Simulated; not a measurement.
Er, configuration [Xe] 4f12 6s2.

Method: Dirac Kohn-Sham, exchange-only B88, spin-unpolarised, spherical densities, point nucleus; open shells fill j = l - 1/2 first; computed with a radial shooting solver on a logarithmic mesh with Libxc functionals.

Energy parts (hartree):
part                   energy
total             -13097.0137
kinetic            14463.0360
electron-nucleus  -32415.5576
Hartree             5132.0096
exchange            -276.5017

Orbitals (lengths in bohr, moments of r in powers of bohr; r(max) is where P^2 peaks):
[
 {"orbital": "1s1/2", "occ.": "2", "eigenvalue (hartree)": "-2106.262", "r(max)": "0.01285", "<r^4>": "8.639e-07", "<r^2>": "0.0005677"},
 {"orbital": "2s1/2", "occ.": "2", "eigenvalue (hartree)": "-353.6060", "r(max)": "0.07340", "<r^4>": "0.0001337", "<r^2>": "0.008773"},
 {"orbital": "2p1/2", "occ.": "2", "eigenvalue (hartree)": "-336.7901", "r(max)": "0.05511", "<r^4>": "0.00008185", "<r^2>": "0.006328"},
 {"orbital": "2p3/2", "occ.": "4", "eigenvalue (hartree)": "-303.0816", "r(max)": "0.06134", "<r^4>": "0.0001117", "<r^2>": "0.007547"},
 {"orbital": "3s1/2", "occ.": "2", "eigenvalue (hartree)": "-79.18717", "r(max)": "0.2074", "<r^4>": "0.005076", "<r^2>": "0.05794"},
 {"orbital": "3p1/2", "occ.": "2", "eigenvalue (hartree)": "-71.81266", "r(max)": "0.1950", "<r^4>": "0.004556", "<r^2>": "0.05362"},
 {"orbital": "3p3/2", "occ.": "4", "eigenvalue (hartree)": "-64.73358", "r(max)": "0.2080", "<r^4>": "0.005745", "<r^2>": "0.06047"},
 {"orbital": "3d3/2", "occ.": "4", "eigenvalue (hartree)": "-52.12642", "r(max)": "0.1642", "<r^4>": "0.004039", "<r^2>": "0.04763"},
 {"orbital": "3d5/2", "occ.": "6", "eigenvalue (hartree)": "-50.57929", "r(max)": "0.1678", "<r^4>": "0.004338", "<r^2>": "0.04953"},
 {"orbital": "4s1/2", "occ.": "2", "eigenvalue (hartree)": "-15.58220", "r(max)": "0.4742", "<r^4>": "0.1240", "<r^2>": "0.2917"},
 {"orbital": "4p1/2", "occ.": "2", "eigenvalue (hartree)": "-12.63655", "r(max)": "0.4764", "<r^4>": "0.1392", "<r^2>": "0.3047"},
 {"orbital": "4p3/2", "occ.": "4", "eigenvalue (hartree)": "-11.04224", "r(max)": "0.5041", "<r^4>": "0.1762", "<r^2>": "0.3427"},
 {"orbital": "4d3/2", "occ.": "4", "eigenvalue (hartree)": "-6.19666", "r(max)": "0.5068", "<r^4>": "0.2457", "<r^2>": "0.3874"},
 {"orbital": "4d5/2", "occ.": "6", "eigenvalue (hartree)": "-5.90703", "r(max)": "0.5157", "<r^4>": "0.2655", "<r^2>": "0.4025"},
 {"orbital": "5s1/2", "occ.": "2", "eigenvalue (hartree)": "-1.86492", "r(max)": "1.113", "<r^4>": "4.757", "<r^2>": "1.776"},
 {"orbital": "5p1/2", "occ.": "2", "eigenvalue (hartree)": "-1.07319", "r(max)": "1.216", "<r^4>": "8.535", "<r^2>": "2.309"},
 {"orbital": "5p3/2", "occ.": "4", "eigenvalue (hartree)": "-0.87707", "r(max)": "1.305", "<r^4>": "11.88", "<r^2>": "2.707"},
 {"orbital": "6s1/2", "occ.": "2", "eigenvalue (hartree)": "-0.11902", "r(max)": "3.375", "<r^4>": "624.2", "<r^2>": "19.32"},
 {"orbital": "4f5/2", "occ.": "6", "eigenvalue (hartree)": "-0.09825", "r(max)": "0.5063", "<r^4>": "3.998", "<r^2>": "0.9587"},
 {"orbital": "4f7/2", "occ.": "6", "eigenvalue (hartree)": "-0.05857", "r(max)": "0.5117", "<r^4>": "5.611", "<r^2>": "1.047"}
]

The highest occupied level is 4f7/2 at -1.594 eV. Summed over all electrons, <r^2> = 77.22 bohr^2, which gives a Langevin (diamagnetic) susceptibility term of -61.2 x 10^-6 cm^3/mol.

Cost: the calculation behind this took 0.41 s (wall time) on one thread (processor not recorded).
